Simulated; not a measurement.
All-electron atom: Bk3+ in [Rn] 5f8.

Method: Dirac Kohn-Sham, exchange-only LDA, spin-unpolarised, spherical densities, point nucleus; open shells fill j = l - 1/2 first; computed with a radial shooting solver on a logarithmic mesh with Libxc functionals.

Energy parts (eV):
total: -876247.71
kinetic: 1111174.48
electron-nucleus: -2295413.98
Hartree: 321650.80
exchange: -13659.00

Orbitals (lengths in bohr, moments of r in powers of bohr; <r^-3> diverges for s and p1/2; r(90%) holds 90 % of the orbital's charge):
| orbital | occ. | eigenvalue (eV) | r(90%) | <1/r> | <r^-3> | <r^4> | small-component weight |
|---|---|---|---|---|---|---|---|
| 1s1/2 | 2 | -131939.2 | 0.0234 | 136.0 | - | 1.465e-07 | 1.45e-01 |
| 2s1/2 | 2 | -25169.26 | 0.0826 | 34.78 | - | 0.00001934 | 3.45e-02 |
| 2p1/2 | 2 | -24306.52 | 0.0712 | 34.62 | - | 0.00001089 | 3.46e-02 |
| 2p3/2 | 4 | -19309.32 | 0.0858 | 24.23 | 42880 | 0.00002262 | 2.86e-02 |
| 3s1/2 | 2 | -6478.148 | 0.201 | 12.55 | - | 0.0006876 | 1.19e-02 |
| 3p1/2 | 2 | -6087.044 | 0.193 | 12.43 | - | 0.0005778 | 1.19e-02 |
| 3p3/2 | 4 | -4919.618 | 0.220 | 9.672 | 10880 | 0.0009822 | 1.01e-02 |
| 3d3/2 | 4 | -4315.218 | 0.196 | 9.579 | 1948 | 0.0006125 | 9.98e-03 |
| 3d5/2 | 6 | -4086.008 | 0.203 | 9.057 | 1451 | 0.0007103 | 9.55e-03 |
| 4s1/2 | 2 | -1718.842 | 0.421 | 5.384 | - | 0.01360 | 4.42e-03 |
| 4p1/2 | 2 | -1540.310 | 0.422 | 5.265 | - | 0.01367 | 4.31e-03 |
| 4p3/2 | 4 | -1227.606 | 0.475 | 4.315 | 2956 | 0.02199 | 3.62e-03 |
| 4d3/2 | 4 | -948.1041 | 0.479 | 4.142 | 502.9 | 0.02233 | 3.41e-03 |
| 4d5/2 | 6 | -891.7872 | 0.494 | 3.958 | 363.6 | 0.02536 | 3.25e-03 |
| 4f5/2 | 6 | -523.2694 | 0.492 | 3.712 | 92.79 | 0.02465 | 2.91e-03 |
| 4f7/2 | 8 | -507.9453 | 0.499 | 3.643 | 86.20 | 0.02619 | 2.84e-03 |
| 5s1/2 | 2 | -410.9855 | 0.848 | 2.431 | - | 0.2284 | 1.50e-03 |
| 5p1/2 | 2 | -338.8606 | 0.884 | 2.316 | - | 0.2677 | 1.40e-03 |
| 5p3/2 | 4 | -259.6619 | 0.998 | 1.954 | 744.7 | 0.4367 | 1.15e-03 |
| 5d3/2 | 4 | -154.8719 | 1.12 | 1.735 | 107.3 | 0.6937 | 9.36e-04 |
| 5d5/2 | 6 | -143.0921 | 1.16 | 1.662 | 76.20 | 0.8014 | 8.80e-04 |
| 5f5/2 | 6 | -30.6943 | 1.84 | 1.150 | 9.974 | 5.333 | 4.53e-04 |
| 5f7/2 | 2 | -29.1321 | 1.90 | 1.118 | 8.986 | 6.075 | 4.32e-04 |
| 6s1/2 | 2 | -80.5015 | 1.87 | 1.021 | - | 5.372 | 3.69e-04 |
| 6p1/2 | 2 | -59.0185 | 2.10 | 0.9089 | - | 8.446 | 2.98e-04 |
| 6p3/2 | 4 | -46.0239 | 2.45 | 0.7587 | 115.9 | 15.51 | 2.19e-04 |

The highest occupied level is 5f7/2 at -29.132 eV. The density falls to 0.001 e/bohr^3 at r = 3.44 bohr. For comparison, the ionisation energy in NIST's Atomic Spectra Database is 36.0 eV (semi-empirical). In exact Kohn-Sham theory the highest level is minus the ionisation energy, but local and semilocal functionals leave it too shallow, through self-interaction and a potential that decays too fast; potentials with the right tail come closer. Summed over all electrons, <r^2> = 50.01 bohr^2, which gives a Langevin (diamagnetic) susceptibility term of -39.6 x 10^-6 cm^3/mol.

Beside tabulated values, note that spin-unpolarised runs miss the spin-polarisation part of the exchange energy of open shells.

Run time: the run behind this took 0.28 s on one thread (processor not recorded).
